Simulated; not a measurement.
Reactions of C₂H₈BClSi (`BC[SiH](C)Cl`).

Calculated with an electronic-structure code (gas phase, PBE0-D4/def2-TZVP geometries, no zero-point term in ΔE). CCSD(T)/CBS is the MP2 limit (def2-TZVPP, def2-QZVPP) plus CCSD(T) − MP2 in def2-TZVPP, frozen cores. This one scheme is used for every species. DFT in def2-TZVPP. B3LYP here is the variant with VWN-RPA as its local correlation; programs differ in this. Elements past krypton have def2 core potentials. For Ge, I outer-core shells are correlated without core-valence functions, which leaves a few kJ/mol of doubt a bond. Scalar relativity is left out up to krypton. Each species was taken in one conformer, which may not be the lowest. Close contacts that the SMILES don't draw, and that count in the energies: Cl···Al 2.53 Å in `[AlH2][SiH2][SiH2]Cl`; Al···Cl 2.52 Å in `C[SiH](Cl)[SiH2][AlH2]`.

```csv
reaction,CCSD(T)/CBS(def2) (kcal/mol)
`BC[SiH](C)Cl` + HI → `C[SiH](Cl)I` + `BC`,-16.8
`BC[SiH](C)Cl` + `[CH3][GeH2][O]C=S` → `C[SiH](Cl)OC=S` + `B[CH2][GeH2][CH3]`,?
`BC[SiH](C)Cl` + `C=S` → `BC[SiH2]Cl` + `CC=S`,?
`BC[SiH](C)Cl` + H₂ → `C[SiH2]Cl` + `BC`,0.8
`BC[SiH](C)Cl` + `C[SiH2]BN` → `C[SiH2][SiH](C)Cl` + `BCBN`,-2.6
`BC[SiH](C)Cl` + `B[NH][Al]([CH3])[CH3]` → `BN[SiH](C)Cl` + `B[CH2][Al]([CH3])[CH3]`,2.6
`BC[SiH](C)Cl` + `N[SiH](F)[SiH2]F` → `B[SiH](N)[SiH2]F` + `C[SiH](Cl)CF`,73.4
`BC[SiH](C)Cl` + `[AlH2][SiH2][SiH2]Cl` → `C[SiH](Cl)[SiH2][AlH2]` + `BC[SiH2]Cl`,0.5
`BC[SiH](C)Cl` + `CC[SiH3]` → `BC[SiH2]CC` + `C[SiH2]Cl`,?
`BC[SiH](C)Cl` + `[CH3][Zn][F]` → `C[SiH](F)Cl` + `B[CH2][Zn][CH3]`,-16.6
```

Question: Fill in the missing values. (Best estimate.)

Answer: The calculation gave: `BC[SiH](C)Cl` + `[CH3][GeH2][O]C=S` → `C[SiH](Cl)OC=S` + `B[CH2][GeH2][CH3]`: -11.1 kcal/mol; `BC[SiH](C)Cl` + `C=S` → `BC[SiH2]Cl` + `CC=S`: +6.7 kcal/mol; `BC[SiH](C)Cl` + `CC[SiH3]` → `BC[SiH2]CC` + `C[SiH2]Cl`: +1.1 kcal/mol.

Largest T1 diagnostic: 0.016, for `C=S`.

Wall-clock times of runs on species here (2 to 16 atoms): PBE0-D4/def2-TZVPP single point (28 runs), 0.05 to 5.5 s each on 2 to 4 threads, plus one NVIDIA H100 GPU for one of the runs; CCSD(T)/def2-TZVPP single point (26 runs), 0.1 s to 21 min each on 2 to 4 threads, plus one NVIDIA H100 GPU for one of the runs. They ran on various AMD EPYC, Arm Neoverse and Intel Xeon processors (where recorded). Some hosts and some GPUs were shared with other jobs. The program was a development build.
